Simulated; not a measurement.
Reactions of H4InNOS, SMILES `[NH2][In]([OH])[SH]`.

Gas-phase electronic energies from the program, PBE0-D4/def2-TZVP geometries. CCSD(T)/CBS is the MP2 limit (def2-TZVPP, def2-QZVPP) plus CCSD(T) − MP2 in def2-TZVPP, frozen cores. This one scheme is used for every species. Functionals use def2-TZVPP. Elements past krypton have def2 core potentials. For Br, Ga, Hf, In outer-core shells are correlated without core-valence functions, which leaves a few kJ/mol of doubt a bond. Scalar relativity is left out up to krypton. Each species was taken in one conformer, which may not be the lowest.

| reaction | CCSD(T)/CBS(def2) (kcal/mol) |
| --- | --- |
| `[NH2][In]([OH])[SH]` + `FC([SiH3])S` → `[NH2][In]([SH])[SH]` + `OC(F)[SiH3]` | ? |
| `[NH2][In]([OH])[SH]` + `[CH3][GaH][CH2]F` → `[CH3][In]([NH2])[OH]` + `F[CH2][GaH][SH]` | -3.4 |
| `[NH2][In]([OH])[SH]` + `CC(C)[Si]O` → `C[CH](C)[In]([OH])[SH]` + `N[Si]O` | -23.1 |
| `[NH2][In]([OH])[SH]` + `[F][Hf]([F])([F])[Br]` → `[NH2][In]([OH])[Br]` + `[F][Hf]([F])([F])[SH]` | 5.0 |

Task: Fill in the missing values. (Estimate.)

Result: Computed: `[NH2][In]([OH])[SH]` + `FC([SiH3])S` → `[NH2][In]([SH])[SH]` + `OC(F)[SiH3]`: -10.3 kcal/mol.

Largest T1 diagnostic: 0.016, for `[F][Hf]([F])([F])[SH]`.

Wall times of runs on species here: PBE0-D4/def2-TZVP vibrational analysis (10 runs), 45 s to 2.5 min each. They ran on 2 to 4 threads of various AMD EPYC and Arm Neoverse processors (where recorded), plus one NVIDIA H100 GPU for one of the runs. Some shared hosts and GPUs; development build.
